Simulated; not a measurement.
**Which isomer of CH6BFGe gives these data?**

These gas-phase data were calculated for one isomer of CH6BFGe at PBE0-D3(BJ)/def2-SVP (harmonic, unscaled wavenumbers; equilibrium rotational constants with average atomic masses):

* rotational constants: 7.998, 2.376, 1.895 GHz
* all wavenumbers above 1500 cm⁻¹: 3171, 3128, 3042, 2149, 2142, 2132

Candidates:

(1) `C[B](F)[GeH3]`, a singlet
(2) `FB[CH2][GeH3]`, a singlet
(3) `[CH3][GeH2][BH]F`, a singlet

Problem. Assign the data to one candidate and say why.

Solution. Candidate (1). No mode falls between 2350 and 2900 cm⁻¹, where the B–H stretch of (2), (3) would stand.

The same quantities for all candidates:

```
     rotational constants (GHz)         wavenumbers above 1500 cm⁻¹  E above the lowest, PBE0-D3(BJ)/def2-SVP (kcal/mol)
(1)         7.998, 2.376, 1.895  3171, 3128, 3042, 2149, 2142, 2132                                                  1.2
(2)         13.19, 1.906, 1.804  3172, 3091, 2610, 2168, 2165, 2160                                                  0.0
(3)         7.682, 2.823, 2.146  3185, 3181, 3071, 2593, 2121, 2119                                                 11.3
```

Each candidate is one conformer. Programs: an electronic-structure code.

Timing: 6 timed runs behind this (inputs of 10 atoms) took 47 s to 7.1 min of wall time each (median 4.8 min), on 2 threads of Intel Xeon at 2.5 GHz (Skylake/Cascade Lake). Launch command: `dft run input.yaml --threads 2 --pin off --max-ram 4350MiB --events-out events.jsonl --progress --plain --runs-dir runs`. The hosts were shared, so the times are rough. The program was a development build.
